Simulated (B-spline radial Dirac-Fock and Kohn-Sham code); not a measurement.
## Kohn-Sham estimates against Dirac-Fock for the levels of At⁶⁴⁺

System: astatine as At⁶⁴⁺ in the configuration [Ar] 3d3.

The density-functional columns are spherical, spin-unpolarised Dirac-Kohn-Sham results without Breit or QED terms: −ε is minus the orbital energy of the initial state and ΔSCF the difference of two total energies. The reference in the last column comes from Dirac-Fock energy differences between relaxed states, corrected for Breit and QED terms. All numbers are from an atomic code on a B-spline grid, in eV; a selection of levels is shown. For the 1s level of heavy atoms much of the gap between ΔSCF and the reference is the Breit and QED part, -560.8 eV here; for other levels the error of the functional can be larger.

```csv
level,LDA −ε,LDA ΔSCF,Dirac-Fock
1s,100445.8,101179.3,100625.6
2s,22040.3,22216.9,22243.8
2p1/2,21431.4,21649.1,21573.6
2p3/2,18802.5,18987.2,18967.7
3s,8425.1,8498.8,8525.3
3p1/2,8181.4,8260.1,8245.7
3p3/2,7510.5,7582.3,7580.2
3d,7072.3,7154.9,7149.2
```

Values without a named source are computed, but for edge energies of neutral atoms, which are taken from tables.
